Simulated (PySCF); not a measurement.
Theory: delta-SCF UKS SCAN, pcX-2 on the ionised atom, pcseg-1 elsewhere, spin-free X2C in PySCF. Geometries: GFN2-xTB; isolated species, one conformer each. Kα1 is taken as the energy difference of the 1s-hole and 2p3/2-hole states at the ground state's geometry. Spin–orbit and ligand-field terms were added within each 2p shell after the spin-free SCF.

```csv
site,Si 2p3/2 (eV)
silicon in `[SiH3]CC1C=C1`,106.34
silicon in `C(C)#C[SiH2]C`,106.59
silicon in `C#C[SiH2]CC`,106.81
```

Question: What are the Si 1s binding energies, and the Kα1 emission energies that follow?

Answer: 
```tsv
site	bonded to	1s (eV)	2p3/2 (eV)	Kα1 = 1s − 2p3/2 (eV)
silicon in `[SiH3]CC1C=C1`	C and 3 H	1846.06	106.34	1739.72
silicon in `C(C)#C[SiH2]C`	2 C and 2 H	1846.44	106.59	1739.85
silicon in `C#C[SiH2]CC`	2 C and 2 H	1846.61	106.81	1739.80
```

Ranges: 1s 0.55 eV, 2p3/2 0.47 eV, Kα1 0.13 eV.

Time and hardware: 3 timed runs behind this (inputs of 13 atoms) needed 32 to 42 s of wall time each, on one thread of Arm Neoverse V2. The hosts were shared with other jobs.
